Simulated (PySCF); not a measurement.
A side-by-side comparison of computed properties.

First species: C7H5ClN2.
Structure used (GFN2-xTB), in Å, numbered top down from 1:
```
atom  x, y, z in Å
Cl1    2.340    2.752   -0.345
C2     1.800    1.158   -0.135
N3     2.635    0.158    0.011
N4     1.892   -0.951    0.152
C5     0.562   -0.683    0.099
C6    -0.563   -1.498    0.195
C7    -1.790   -0.884    0.096
C8    -1.913    0.501   -0.094
C9    -0.810    1.314   -0.190
C10    0.447    0.716   -0.093
H11    2.352   -1.838    0.277
H12   -0.472   -2.563    0.341
H13   -2.687   -1.481    0.165
H14   -2.901    0.929   -0.165
H15   -0.898    2.379   -0.336
```

Second species: C8H13N.
SMILES: `C=C(CC)[C@@H]1N=C1CC`

Levels: PBE0/pcSseg-1 for dipole moment, HOMO energy, LUMO energy and HOMO–LUMO gap; GFN2-xTB for rotational constant A and rotational constant C. Geometries: GFN2-xTB. All species are isolated and taken at one optimised geometry, non-relativistic unless stated; the electronic structure was computed with PySCF and density fitting.

The conformers computed, where there is a choice (atom-mapped SMILES and torsion angles):
- `[CH2:1]=[C:2]([CH2:3][CH3:4])[C@@H:5]1[N:6]=[C:7]1[CH2:8][CH3:9]`: C1–C2–C3–C4 103°, C1–C2–C5–N6 -152°, N6–C7–C8–C9 -162°

Values for the first species:

```
Dipole moment         : 3.25 D
HOMO energy           : -6.64 eV
LUMO energy           : -1.16 eV
HOMO–LUMO gap         : 5.48 eV
Rotational constant A : 2.441 GHz
Rotational constant C : 0.672 GHz
```

(1) Estimate the same properties for the second species, and the change in each.

Answers

(1) 
```csv
property,first,second,second less first
dipole moment,3.25 D,2.90 D,-0.35 D
HOMO energy,-6.64 eV,-6.51 eV,+0.13 eV
LUMO energy,-1.16 eV,-0.37 eV,+0.79 eV
HOMO–LUMO gap,5.48 eV,6.14 eV,+0.66 eV
rotational constant A,2.441 GHz,2.282 GHz,-0.159 GHz
rotational constant C,0.672 GHz,1.024 GHz,+0.352 GHz
```

On the first: The dipole matches unit charges of opposite sign 0.68 Å apart (1 e·Å = 4.8032 D).

On the second: The dipole equals about 9.7 × 10⁻³⁰ C·m (1 D = 3.33564 × 10⁻³⁰ C·m).

Of two timed runs behind this (PBE0/pcSseg-1 NMR shielding; inputs of 15 to 22 atoms), the shorter took 36 s of wall time and the longer 72 s, on one thread (processor not recorded).
